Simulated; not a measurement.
An input meant for the cluster Na5H4⁺ (charge 1, singlet).

```yaml
crystal:
  periodic: [false, false, false]
  atoms:
    - {symbol: Na, position_ang: [1.631156, -2.434918, -0.482010]}
    - {symbol: Na, position_ang: [1.234660, 0.281788, 2.685955]}
    - {symbol: Na, position_ang: [-1.489594, -0.513903, -2.516237]}
    - {symbol: Na, position_ang: [0.365323, 0.335820, -0.242354]}
    - {symbol: Na, position_ang: [-1.884980, 2.199345, 0.650176]}
    - {symbol: H, position_ang: [-1.634082, 1.060788, -1.113148]}
    - {symbol: H, position_ang: [1.705189, -0.996028, 1.067151]}
    - {symbol: H, position_ang: [0.246451, -1.419027, -1.717191]}
    - {symbol: H, position_ang: [-0.174123, 1.486146, 1.667678]}
basis:
  gaussian: {orbitals: "6-31++G**"}
total_charge: 1
magnetization: {spin_polarized: true, initial_magnetization: 4}
hamiltonian: {xc: {name: r2SCAN0}}
output: {forces: true}
```

```sh
$ dft run in.yaml --threads 4 --pin off --events-out ev --progress --plain --max-ram 3916MiB
```

Output, abridged:

```
Functional definition: r2SCAN0
1175 factors; integrals over basis functions are off by at most 4.6e-4 eV
mean field evaluation 1: about -22123.7580 eV, gradient 1.3e1 eV
mean field evaluation 2: about -22123.7456 eV, gradient 1.3e1 eV
mean field evaluation 4: about -22126.3468 eV, gradient 2.2e0 eV
mean field evaluation 8: about -22126.5428 eV, gradient 5.5e-1 eV
mean field evaluation 16: about -22126.5513 eV, gradient 5.5e-2 eV
mean field evaluation 32: about -22126.6785 eV, gradient 1.1e-1 eV
mean field evaluation 64: about -22126.6591 eV, gradient 8.8e-1 eV
mean field evaluation 96: about -22126.5957 eV, gradient 3.1e-2 eV
mean field evaluation 128: about -22126.6784 eV, gradient 2.4e-4 eV
mean field evaluation 160: about -22126.6652 eV, gradient 7.6e-1 eV
mean field evaluation 192: about -22126.6478 eV, gradient 7.7e-1 eV
mean field -22126.68121296 eV, -813.1405365732 hartree, gradient 3.7e-6 eV, S^2 6.028552; 20 other end points of the search recorded, 0 dependent functions left out
reference -22126.68125290 eV, -813.1405380407 hartree; 31, 27 occupied and 108, 112 virtual orbitals, 1175 factors
Total energy: -22126.68125290 eV, -813.1405380407 hartree
Atom 0 at     1.631156    -2.434918    -0.482010 Å, force     0.636906    -1.222533    -0.149126 eV/Å
Atom 1 at     1.234660     0.281788     2.685955 Å, force    -0.062717     0.248893     0.721253 eV/Å
Atom 2 at    -1.489594    -0.513903    -2.516237 Å, force    -0.648272     0.074233    -0.400426 eV/Å
Atom 3 at     0.365323     0.335820    -0.242354 Å, force     0.032092     0.531036    -0.098197 eV/Å
Atom 4 at    -1.884980     2.199345     0.650176 Å, force    -0.201058     0.103329     0.091975 eV/Å
Atom 5 at    -1.634082     1.060788    -1.113148 Å, force     0.383761    -0.398964    -0.147949 eV/Å
Atom 6 at     1.705189    -0.996028     1.067151 Å, force     0.026711     0.614522     0.612833 eV/Å
Atom 7 at     0.246451    -1.419027    -1.717191 Å, force    -0.556118     0.445873    -0.497522 eV/Å
Atom 8 at    -0.174123     1.486146     1.667678 Å, force     0.388694    -0.396389    -0.132839 eV/Å
Dipole moment:    -0.986413     1.056316     0.353914 e Å
```

In this input the spin is set far too high (4 unpaired electrons typed, 0 in the singlet as meant). The calculation finished and met its thresholds. The result belongs to that input, not to the species as meant.

The 6-31G sets use Cartesian d functions.

Run time: the run behind this (9 atoms in its input) took 63 s on 4 threads of Intel Xeon 6975P-C. The host was shared, so the time is rough. The program was a development build.
